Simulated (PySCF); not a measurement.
Structure problem from calculated spectra and properties.

Formula: C7H7N.

- 13C NMR: chemical shifts (computed TMS as zero) by class: 158.8 (2 C), 150.1 (1 C), 145.6 (1 C), 125.8 (2 C), 123.7 (1 C) ppm [GIAO B97-2/pcSseg-2]
- Dipole: 2.50 D [B97-2/pcSseg-2]
- NMR, other nuclei: isotropic shieldings of nuclei other than C and H, by class: -94 (1 N) ppm [GIAO B97-2/pcSseg-2]
- Rotational structure: rotational constants A, B, C: 5.515, 1.560, 1.216 GHz [PBE0-D3(BJ)/def2-TZVP]
- 1H NMR: chemical shifts (computed TMS as zero) by class: 8.89 (2 H), 7.43 (2 H), 6.95 (1 H), 6.53 (1 H), 5.71 (1 H) ppm [GIAO B97-2/pcSseg-2]

Gas-phase values; electronic properties from PySCF, density fitting. Levels stand in brackets. Geometry: PBE0-D3(BJ)/def2-TZVP, one conformer, isolated molecule. NMR values are class means; diastereotopic atoms form classes of their own.

**Question.** Propose a structure and show how it fits.

**Answer.** Numbering: `[CH2:1]=[CH:2][c:3]1[cH:4][cH:5][n:6][cH:7][cH:8]1`. Its formula, C7H7N, gives 5 degrees of unsaturation: 1 ring and 4 π bonds in the structure found (Kekulé form). 7 carbons fall into 5 classes; from least to most shielded: aromatic CH next to a ring nitrogen [C5/C7] (158.8 ppm, 2 C), substituted aromatic carbon [C3] (150.1 ppm), alkene CH carbon [C2] (145.6 ppm), aromatic CH carbon [C4/C8] (125.8 ppm, 2 C, up to 8.1 ppm apart in this geometry), terminal =CH2 carbon [C1] (123.7 ppm). Hydrogen classes from least to most shielded: 2 H on 2 like atoms (aromatic CH next to a ring nitrogen), C5/C7 (8.89 ppm), 2 H on 2 aromatic CH carbons, C4/C8 (7.43 ppm, a mean of values up to 0.7 ppm apart in this geometry), 1 H on an alkene CH carbon, C2 (6.95 ppm), 1 H on a terminal =CH2 carbon, C1 (6.53 ppm), 1 H on a terminal =CH2 carbon, C1 (5.71 ppm). The other shieldings belong to: -94 ppm, pyridine-type nitrogen [N6]. By its constants the optimised geometry is an asymmetric top. Structure: `C=Cc1ccncc1`. Computed isomers that give other values at the same levels: `C=Cc1ccccn1` (13C chemical shifts (computed TMS as zero) by class: 163.5 (1 C), 157.6 (1 C), 145.0 (1 C), 142.9 (1 C), 129.0 (1 C), 127.7 (1 C), 127.5 (1 C) ppm). The assignments are read from this structure; whether some other isomer fits the data as well wasn't checked.

Shape of the structure used: `[CH2:1]=[CH:2][c:3]1[cH:4][cH:5][n:6][cH:7][cH:8]1`: C1–C2–C3–C4 5°.

Wall-clock times with 15 atoms in the input: B97-2/pcSseg-2 NMR shielding (2 runs), 24 s to 1.7 min each; PBE0-D3(BJ)/def2-TZVP geometry optimisation, 7.3 min. They ran on 2 threads of AMD EPYC 9B45 or Intel Xeon at 2.5 GHz. This isn't a like-for-like benchmark. The hosts were shared, so the times are rough.
